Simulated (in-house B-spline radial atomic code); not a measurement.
**The lawrencium ion Lr²⁺: [Xe] 4f14 5d10 5f14 6s2 (6p1/2)1 (6p3/2)4 7s2 (with a hole in an inner shell)**

Method: Dirac-Kohn-Sham relativistic LDA, spherical fractional occupations, Fermi nucleus of rms radius 5.94651 fm. Calculated with a radial B-spline atomic code at the basis-set limit.

Screening seen three ways: the hydrogenic charge with the same mean radius, Z_r = [3n² - l(l+1)]/(2<r>), the one with the same energy, Z_e = n√(-2ε), and Slater's rules. Values are occupation-weighted means over j. An effective charge above Z reflects the relativistic contraction of the inner shells.

```json
{"shell": "1s", "electrons": "2", "ε (eV)": "-151970", "<r> (bohr)": "0.0115", "Z_r": "130.42", "Z_e": "105.69", "Slater": "102.70"}
{"shell": "2s", "electrons": "2", "ε (eV)": "-29726", "<r> (bohr)": "0.04731", "Z_r": "126.83", "Z_e": "93.48", "Slater": "98.85"}
{"shell": "2p", "electrons": "6", "ε (eV)": "-24362", "<r> (bohr)": "0.04542", "Z_r": "110.08", "Z_e": "84.63", "Slater": "98.85"}
{"shell": "3s", "electrons": "2", "ε (eV)": "-7785.9", "<r> (bohr)": "0.1239", "Z_r": "108.94", "Z_e": "71.77", "Slater": "91.75"}
{"shell": "3p", "electrons": "6", "ε (eV)": "-6304", "<r> (bohr)": "0.1294", "Z_r": "96.56", "Z_e": "64.58", "Slater": "91.75"}
{"shell": "3d", "electrons": "10", "ε (eV)": "-4936.2", "<r> (bohr)": "0.1204", "Z_r": "87.24", "Z_e": "57.14", "Slater": "81.85"}
{"shell": "4s", "electrons": "2", "ε (eV)": "-2123.6", "<r> (bohr)": "0.2667", "Z_r": "90.00", "Z_e": "49.97", "Slater": "75.25"}
{"shell": "4p", "electrons": "6", "ε (eV)": "-1632.7", "<r> (bohr)": "0.2894", "Z_r": "79.46", "Z_e": "43.82", "Slater": "75.25"}
{"shell": "4d", "electrons": "10", "ε (eV)": "-1128.4", "<r> (bohr)": "0.3019", "Z_r": "69.55", "Z_e": "36.43", "Slater": "63.85"}
{"shell": "4f", "electrons": "14", "ε (eV)": "-671.87", "<r> (bohr)": "0.2905", "Z_r": "61.96", "Z_e": "28.11", "Slater": "52.45"}
{"shell": "5s", "electrons": "2", "ε (eV)": "-513.94", "<r> (bohr)": "0.5374", "Z_r": "69.78", "Z_e": "30.73", "Slater": "45.35"}
{"shell": "5p", "electrons": "6", "ε (eV)": "-351.69", "<r> (bohr)": "0.6065", "Z_r": "60.18", "Z_e": "25.42", "Slater": "45.35"}
{"shell": "5d", "electrons": "10", "ε (eV)": "-179.48", "<r> (bohr)": "0.704", "Z_r": "49.01", "Z_e": "18.16", "Slater": "31.85"}
{"shell": "6s", "electrons": "2", "ε (eV)": "-91.861", "<r> (bohr)": "1.172", "Z_r": "46.09", "Z_e": "15.59", "Slater": "13.70"}
{"shell": "6p", "electrons": "5", "ε (eV)": "-50.55", "<r> (bohr)": "1.493", "Z_r": "35.49", "Z_e": "11.57", "Slater": "13.70"}
{"shell": "5f", "electrons": "14", "ε (eV)": "-33.99", "<r> (bohr)": "0.9741", "Z_r": "32.34", "Z_e": "7.90", "Slater": "20.45"}
{"shell": "7s", "electrons": "2", "ε (eV)": "-20.273", "<r> (bohr)": "2.868", "Z_r": "25.63", "Z_e": "8.54", "Slater": "4.70"}
```

The least bound orbital is 7s1/2 at -20.27 eV, and it is also the most diffuse (<r> = 2.868 bohr). The part-filled 6p shell lies below the filled 7s shell in orbital energy.

For the 1s electron the small component carries 16.5 % of the norm, the zero-frequency Breit interaction raises the level by 757.4 eV, self-energy by 558.8 eV, and vacuum polarisation lowers it by 166.9 eV.

Run time: the calculation behind this needed 1.6 s of wall time on one thread (processor not recorded).
